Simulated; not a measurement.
**Ligand exchange: AlH(CH3)I + GaH2I → Al(CH3)I2 + GaH3**

Gas-phase species: AlH(CH3)I, singlet; GaH2I `[GaH2][I]`, singlet; Al(CH3)I2, singlet; GaH3 `[GaH3]`, singlet. The partners trade H for I: Al–H and Ga–I bonds give way to Al–I and Ga–H.

Shapes, held fixed at every level: PBE0-D4/def2-TZVP. Programs: an electronic-structure code. Electronic energies: no zero-point or thermal term.

| level | kind | ΔE (kJ/mol) | less CCSD(T)/def2-TZVPP | core time (sum over the molecules) |
| --- | --- | --- | --- | --- |
| PBE-D4/def2-TZVPP | GGA | -12.6 | +0.8 | 16 s |
| B3LYP-D4/def2-TZVPP | global hybrid | -11.4 | +2.0 | 29 s |
| r2SCAN0-D4/def2-TZVPP | global hybrid | -13.2 | +0.2 | 29 s |
| wB97X-V/def2-TZVPP | range-separated hybrid | -12.5 | +0.9 | 51 s |
| B2PLYP/def2-TZVPP | double hybrid | -9.9 | +3.5 | 32 s |
| CCSD(T)/def2-SVP | coupled cluster or CI | -8.2 | +5.2 | – |
| CCSD(T)/def2-TZVPP | coupled cluster or CI | -13.4 | 0.0 | – |

The highest level, CCSD(T)/def2-TZVPP, gives ΔE = -13.4 kJ/mol; the levels span -13.4 to -8.2. The column of differences is taken from that level and isn't an error. No measured value is set beside it here. For atoms past krypton def2 sets carry core potentials with scalar relativity. Relativity is left out for Ga. Outer-core shells of Ga, I are correlated, in sets that cover them unevenly. Core time is wall time times threads, on shared x86 and Arm servers, and rough.

Cost: 30 timed runs behind this (inputs of 4 to 7 atoms) took 0.65 s to 1.7 min of wall time each (median 3 s), on 2 to 4 threads (processor not recorded). Of these: PBE-D4/def2-TZVPP single point (4 runs), 0.8 to 2 s each; CCSD(T)/def2-TZVPP single point (4 runs), 2.8 s to 1.7 min each. The times give a sense of scale, and aren't a controlled comparison. The program was a development build.
